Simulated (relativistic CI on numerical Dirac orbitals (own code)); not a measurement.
**Forbidden lines of Th⁷⁰⁺**

These numbers are calculated, not measured: Dirac-Coulomb-Breit CI, orbitals from a KLI potential per configuration, model QED (radiative potential, 1s self-energy scaled to tabulated hydrogen-like ionisation energies), unscaled Slater integrals (own radial code, finite nucleus).

Configuration list (outside the closed core [Ne]): 3s2.3p6.3d2, 3s2.3p5.3d3, 3s.3p6.3d3, 3s2.3p6.3d.4s, 3s2.3p6.3d.4p, 3s2.3p6.3d.4d, 3s2.3p5.3d2.4s, 3s2.3p6.3d.4f, 3s2.3p5.3d2.4p, 3s2.3p5.3d2.4d, 3s2.3p6.4s2, 3s.3p6.3d2.4s, 3s2.3p6.4s.4p, 3p6.3d3.4p, 3s.3p6.3d2.4p, 3s2.3p6.3d.5s, 3s2.3p6.3d.5d, 3s2.3p6.3d.5g, 3p6.3d4, 3p5.3d5, 3p5.3d4.4s, 3p6.3d3.4s, 3p5.3d3.4s2, 3s2.3p6.4s.4d, 3s2.3p5.4s2.4d, 3s2.3p6.4p2, 3s2.3p5.4s.4p2, 3s.3p6.3d.4s2, 3s.3p6.4s2.4p, 3s.3p6.4s2.4d. Double excitations out of closed p, d and f shells are left out; levels of such configurations are missing from the list, as are those of other unlisted configurations, and high levels can miss mixing partners. These lack a partner that the ground configuration has and come out too high: 3s2.3p5.3d2.4p, 3s2.3p5.3d2.4d.

| λ vac (Å) | Lower | Upper | Type | A (s⁻¹) | log gf |
| --- | --- | --- | --- | --- | --- |
| 3.7544 | 3s2.3p6.3d2 3F_3 [3] | 3s2.3p6.3d.4s 1D_2 [168] | E2 | 2.48e+10 | -3.58 |
| 3.7575 | 3s2.3p6.3d2 3F_3 [3] | 3s2.3p6.3d.4s 3D_3 [167] | E2 | 2.74e+10 | -3.39 |
| 3.7639 | 3s2.3p6.3d2 3F_2 [1] | 3s2.3p6.3d.4s 3D_2 [160] | E2 | 6.12e+10 | -3.19 |
| 3.7656 | 3s2.3p6.3d2 3F_2 [1] | 3s2.3p6.3d.4s 3D_1 [159] | E2 | 4.93e+10 | -3.50 |
| 3.7731 | 3s2.3p6.3d2 3P_2 [4] | 3s2.3p6.3d.4s 3D_3 [167] | E2 | 2.46e+10 | -3.44 |
| 3.7749 | 3s2.3p6.3d2 1G_4 [5] | 3s2.3p6.3d.4s 1D_2 [168] | E2 | 4.70e+10 | -3.30 |
| 3.7780 | 3s2.3p6.3d2 1G_4 [5] | 3s2.3p6.3d.4s 3D_3 [167] | E2 | 2.43e+10 | -3.44 |
| 3.7814 | 3s2.3p6.3d2 3P_1 [6] | 3s2.3p6.3d.4s 3D_3 [167] | E2 | 1.75e+10 | -3.58 |
| 3.8012 | 3s2.3p6.3d2 3P_0 [2] | 3s2.3p6.3d.4s 3D_2 [160] | E2 | 1.72e+10 | -3.73 |
| 3.9873 | 3s2.3p6.3d2 3F_3 [3] | 3s2.3p6.3d.4s 3D_2 [160] | E2 | 3.80e+10 | -3.34 |
| 3.9892 | 3s2.3p6.3d2 3F_3 [3] | 3s2.3p6.3d.4s 3D_1 [159] | E2 | 4.13e+10 | -3.53 |
| 3.9897 | 3s2.3p6.3d2 3F_4 [11] | 3s2.3p6.3d.4s 1D_2 [168] | E2 | 5.78e+10 | -3.16 |
| 3.9932 | 3s2.3p6.3d2 3F_4 [11] | 3s2.3p6.3d.4s 3D_3 [167] | E2 | 7.15e+10 | -2.92 |
| 4.0048 | 3s2.3p6.3d2 3P_2 [4] | 3s2.3p6.3d.4s 3D_2 [160] | E2 | 1.46e+10 | -3.76 |
| 4.0051 | 3s2.3p6.3d2 1D_2 [12] | 3s2.3p6.3d.4s 1D_2 [168] | E2 | 6.88e+10 | -3.08 |
| 4.0068 | 3s2.3p6.3d2 3P_2 [4] | 3s2.3p6.3d.4s 3D_1 [159] | E2 | 4.75e+10 | -3.47 |
| 4.0086 | 3s2.3p6.3d2 1D_2 [12] | 3s2.3p6.3d.4s 3D_3 [167] | E2 | 1.27e+10 | -3.67 |
| 4.0104 | 3s2.3p6.3d2 1G_4 [5] | 3s2.3p6.3d.4s 3D_2 [160] | E2 | 7.54e+10 | -3.04 |
| 4.0162 | 3s2.3p6.3d2 3P_1 [6] | 3s2.3p6.3d.4s 3D_1 [159] | E2 | 3.83e+10 | -3.56 |
| 4.0469 | 3s2.3p6.3d2 1S_0 [13] | 3s2.3p6.3d.4s 1D_2 [168] | E2 | 1.64e+10 | -3.70 |
| 6.9300 | 3s.3p6.3d3 5F_1 [96] | 3p6.3d4 3F_3 [164] | E2 | 2.07e+09 | -3.98 |
| 6.9442 | 3s.3p6.3d3 5F_1 [96] | 3p6.3d4 5D_2 [163] | E2 | 3.82e+09 | -3.86 |
| 6.9731 | 3s.3p6.3d3 3D_2 [97] | 3p6.3d4 3F_3 [164] | E2 | 3.38e+09 | -3.76 |
| 7.0164 | 3s.3p6.3d3 3D_2 [97] | 3p6.3d4 3F_4 [162] | E2 | 5.18e+09 | -3.46 |
| 7.0286 | 3s.3p6.3d3 5F_1 [96] | 3p6.3d4 5D_1 [161] | E2 | 5.84e+09 | -3.89 |
| 7.7671 | 3s.3p6.3d3 3G_5 [120] | 3p6.3d4 3F_3 [164] | E2 | 2.57e+09 | -3.79 |
| 7.8027 | 3s.3p6.3d3 5F_3 [116] | 3p6.3d4 5D_1 [161] | E2 | 4.81e+09 | -3.88 |
| 7.8208 | 3s.3p6.3d3 3G_5 [120] | 3p6.3d4 3F_4 [162] | E2 | 3.61e+09 | -3.53 |
| 7.8596 | 3s.3p6.3d3 3D_2 [97] | 3p6.3d4 3P_0 [158] | E2 | 1.29e+10 | -3.92 |
| 7.8803 | 3s.3p6.3d3 3G_3 [122] | 3p6.3d4 3F_4 [162] | E2 | 1.64e+09 | -3.86 |
| 7.8866 | 3s.3p6.3d3 1G_4 [123] | 3p6.3d4 3F_4 [162] | E2 | 2.80e+09 | -3.63 |
| 13.773 | 3s2.3p5.3d3 3H°_6 [70] | 3s2.3p5.3d3 3G°_5 [129] | M1 | 3.69e+09 | -2.94 |
| 13.784 | 3s2.3p5.3d3 3D°_3 [73] | 3s2.3p5.3d3 3F°_2 [131] | M1 | 2.76e+09 | -3.40 |
| 13.836 | 3s2.3p5.3d3 3I°_7 [40] | 3s2.3p5.3d3 3I°_6 [105] | M1 | 3.57e+09 | -2.88 |
| 13.899 | 3s2.3p5.3d3 5G°_6 [39] | 3s2.3p5.3d3 3G°_5 [100] | M1 | 2.87e+09 | -3.04 |
| 13.903 | 3s2.3p5.3d3 3F°_4 [75] | 3s2.3p5.3d3 3F°_3 [133] | M1 | 3.65e+09 | -3.13 |
| 13.956 | 3s2.3p5.3d3 5G°_5 [37] | 3s2.3p5.3d3 5G°_4 [98] | M1 | 1.45e+09 | -3.42 |
| 13.987 | 3s2.3p5.3d3 3G°_5 [71] | 3s2.3p5.3d3 3G°_5 [129] | M1 | 1.86e+09 | -3.22 |
| 14.063 | 3s2.3p5.3d3 3G°_5 [41] | 3s2.3p5.3d3 3G°_5 [100] | M1 | 8.13e+08 | -3.58 |
| 14.098 | 3s2.3p5.3d3 3H°_6 [48] | 3s2.3p5.3d3 3I°_6 [105] | M1 | 1.84e+09 | -3.15 |
| 14.160 | 3s2.3p5.3d3 3G°_5 [71] | 3s2.3p5.3d3 3F°_4 [127] | M1 | 1.50e+09 | -3.39 |
| 14.196 | 3s2.3p5.3d3 3G°_5 [41] | 3s2.3p5.3d3 5G°_4 [98] | M1 | 1.36e+09 | -3.43 |
| 14.632 | 3s2.3p5.3d3 1H°_5 [58] | 3s2.3p5.3d3 3I°_6 [105] | M1 | 5.86e+08 | -3.61 |
| 14.849 | 3s2.3p5.3d3 1H°_5 [58] | 3s2.3p5.3d3 3G°_5 [100] | M1 | 7.66e+08 | -3.56 |
| 14.951 | 3s2.3p5.3d3 3F°_4 [77] | 3s2.3p5.3d3 3F°_4 [127] | M1 | 1.98e+09 | -3.22 |

Terms are leading LS components. Brackets give the number of a level in order of energy, since labels repeat. The list gives strong lines, with weight on those to low levels, among the lowest 400 of 2053 levels, so that lines to higher ones, which can be the strongest, are missing. Levels whose partners in the same complex of configurations lie outside the list can be far off, and so can their lines. Rates are taken at the computed energies, electric ones in the length gauge.

At this charge energies of transitions that change n are usually good to better than 1 %, and those within a shell (Δn = 0) to a few per cent.

LS names give the leading component of a level, which can be under half, so a name can repeat, a term be missing and a line seem to break the LS rules.

Run time: the run behind this took 2.9 s of wall time on one thread of Intel Xeon Platinum 8375C (Ice Lake). The host was shared, so the time is rough.
